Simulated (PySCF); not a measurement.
Magnetic shielding above rings: a mixed set.

Definitions: NICS(0) = −σiso at the ring centroid; NICS(1) = −σiso and NICS(1)zz = −σzz at ±1 Å along the ring normal z. Level: GIAO PBE0/pcSseg-1 (PySCF, non-relativistic, gas phase) on the GFN2-xTB geometries, one conformer each. Atom numbers follow the mapped SMILES.

Problem. Order these rings by mean NICS(1)zz, lowest (most negative) first (ppm).
A. ring C3–C4–C5–C6–C7–C10 in `[CH:1]#[C:2][c:3]1[cH:4][cH:5][cH:6][c:7]([CH2:8][CH3:9])[cH:10]1`
B. ring P5–C7–C8–C9–C10 in `[CH3:1][O:2][CH2:3][CH2:4][P:5]1(=[S:6])[CH2:7][CH:8]=[CH:9][CH2:10]1`
C. ring C4–C5–C6 in `[CH2:1]=[CH:2][CH2:3][c:4]1[cH:5][c+:6]1[CH3:7]` (charge +1)
D. ring C2–C3–P5 in `[CH3:1][C@@H:2]1[C@H:3]([CH3:4])[P:5]1[CH3:6]`
E. ring P3–C4–C5–C6 in `[CH3:1][CH2:2][P:3]1[CH2:4][CH2:5][CH2:6]1`
F. ring C3–C4–C5–C6–P7 in `[CH2:1]=[CH:2][c:3]1[cH:4][cH:5][cH:6][p-:7]1` (charge -1)
G. ring C3–C4–C5–C6 in `[H]/[N:1]=[CH:2]\[C:3]1=[CH:4][CH2:5][C:6]1=[O:7]`

Solution. A (-26.9), F (-25.7), C (-24.1), D (-23.0), B (-1.9), G (1.0), E (7.8).

| SMILES | ring | NICS(0) | NICS(1) | NICS(1)zz | HOMA | rms pucker (Å) | ring atoms with four or more neighbours |
| --- | --- | --- | --- | --- | --- | --- | --- |
| C#Cc1cccc(CC)c1 | 6-membered carbocycle; formal bonds all aromatic | -8.7 | -11.1 | -26.9 | 0.99 | 0.00 | 0 |
| C=Cc1ccc[p-]1 | 5-membered ring with P; formal bonds all aromatic | -10.8 | -10.1 | -25.7 | 0.83 | 0.00 | 0 |
| C=CCc1c[c+]1C | 3-membered carbocycle; bonds drawn aromatic by RDKit's count | -24.0 | -14.0 | -24.1 | 0.96 | 0.00 | 0 |
| C[C@@H]1[C@H](C)P1C | 3-membered ring with P; formal bonds all single | -40.0 | -9.4 | -23.0 | – | 0.00 | 2 |
| COCCP1(=S)CC=CC1 | 5-membered ring with P; formal bonds 1 double, 4 single | -2.7 | -3.3 | -1.9 | – | 0.13 | 3 |
| [H]/N=C\C1=CCC1=O | 4-membered carbocycle; formal bonds 1 double, 3 single | 4.8 | -2.4 | 1.0 | – | 0.00 | 1 |
| CCP1CCC1 | 4-membered ring with P; formal bonds all single | 3.9 | 1.0 | 7.8 | – | 0.09 | 3 |

NICS(0) gives another order. The isotropic NICS(1) gives another order. HOMA uses Krygowski's 1993 parameters; it is left out where a ring has a four-coordinate atom, a triple bond, no multiple bond or a kind of bond without parameters. NICS(1) and NICS(1)zz are means over the two faces.

Cost: 7 timed runs behind this (PBE0/pcSseg-1 NMR shielding; inputs of 12 to 23 atoms) took 17 to 77 s of wall time each (median 32 s), on one thread of various Arm Neoverse and Intel Xeon processors (where recorded). Some hosts were shared with other jobs.
